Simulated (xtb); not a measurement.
xtb was given this input:
```
$ xtb mol.xyz --gfn 2 --chrg -1 --opt vtight --json

# file mol.xyz
8

C      1.60566821     0.09044326     0.01085648
C      0.25922498     0.50460724    -0.01248339
H      2.35841428     0.84147177    -0.04481600
H     -0.00152248     1.47367123    -0.03646580
C     -0.81288183    -0.49675104    -0.00835682
H     -0.45064912    -1.59943867     0.07851369
H     -1.51276269    -0.38708536     0.93222612
H     -1.52205738    -0.45887702    -0.88567432
```

Problem. What does this run give for the HOMO-LUMO gap, total energy at the end of the optimisation?

Solution. 
The HOMO-LUMO gap comes out as 3.96 eV. The total energy at the end of the optimisation is -9.0097 Eh.
